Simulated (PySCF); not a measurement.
These 5 structures share the formula C7H14S. Theory: PBE0-D3(BJ)/def2-SVP geometry optimisation, gas phase (PySCF). One conformer each; no zero-point energy, no entropy. No frequencies were run at this level. Point groups hold within 0.08 Å.

Question: Rank from lowest to highest electronic energy at this level (kJ/mol).
A. `[CH3:1]/[CH:2]=[CH:3]\[S:4][C:5]([CH3:6])([CH3:7])[CH3:8]` with C2–C3–S4–C5 -178°
B. `[CH3:1][S:2][C@@H:3]1[CH2:4][C@H:5]1[CH:6]([CH3:7])[CH3:8]` with C1–S2–C3–C4 144°, C4–C5–C6–C7 153°
C. `[CH2:1]=[C:2]([CH2:3][CH:4]([CH3:5])[CH3:6])[S:7][CH3:8]` with C1–C2–C3–C4 113°, C2–C3–C4–C5 177°, C1–C2–S7–C8 -1°
D. `[CH2:1]=[C:2]([CH3:3])[CH2:4][CH2:5][S:6][CH2:7][CH3:8]` with C1–C2–C4–C5 110°, C2–C4–C5–S6 -176°, C4–C5–S6–C7 -65°, C5–S6–C7–C8 -62°
E. `[CH3:1][C:2](=[S:3])[CH2:4][CH2:5][CH:6]([CH3:7])[CH3:8]` with C1–C2–C4–C5 -70°, C2–C4–C5–C6 -173°, C4–C5–C6–C7 -62°

Answer: E (0.0), A (16.7), C (19.3), B (33.2), D (34.0).

As drawn, the lowest has a C=S bond, which the highest lacks; the highest has a C=C bond outside aromatic rings, which the lowest lacks. Neighbours about 10 kJ/mol apart or less (C/C=C\SC(C)(C)C and C=C(CC(C)C)SC; CS[C@@H]1C[C@H]1C(C)C and C=C(C)CCSCC) can change places with a better method, another conformer or zero-point energy.

| SMILES | E (Eh) | E rel (kJ/mol) | dipole (D) | point group | A, B, C (MHz) |
| --- | --- | --- | --- | --- | --- |
| CC(=S)CCC(C)C | -672.57823 | 0.0 | 2.89 | C1 | 3305, 685.6, 655.4 |
| C/C=C\SC(C)(C)C | -672.57186 | 16.7 | 1.36 | near Cs | 3411, 899.2, 849.0 |
| C=C(CC(C)C)SC | -672.57088 | 19.3 | 0.82 | C1 | 3040, 911.8, 846.6 |
| CS[C@@H]1C[C@H]1C(C)C | -672.56557 | 33.2 | 1.68 | C1 | 2933, 975.4, 787.2 |
| C=C(C)CCSCC | -672.56527 | 34.0 | 1.77 | C1 | 2967, 801.5, 690.0 |

Q: As an exercise, what shares would exp(−E/RT) give at 1000 K from these electronic energies alone (no entropy, no degeneracies)?

A: RT = 8.314 kJ/mol: CC(=S)CCC(C)C 78.9 %, C/C=C\SC(C)(C)C 10.6 %, C=C(CC(C)C)SC 7.7 %, CS[C@@H]1C[C@H]1C(C)C 1.4 %, C=C(C)CCSCC 1.3 %.

Cost: 5 timed runs behind this (PBE0-D3(BJ)/def2-SVP geometry optimisation; inputs of 22 atoms) took 77 s to 3.1 min of wall time each (median 2.5 min), on one thread of various AMD EPYC, Arm Neoverse and Intel Xeon processors (where recorded). Some hosts were shared with other jobs, which can slow a run.
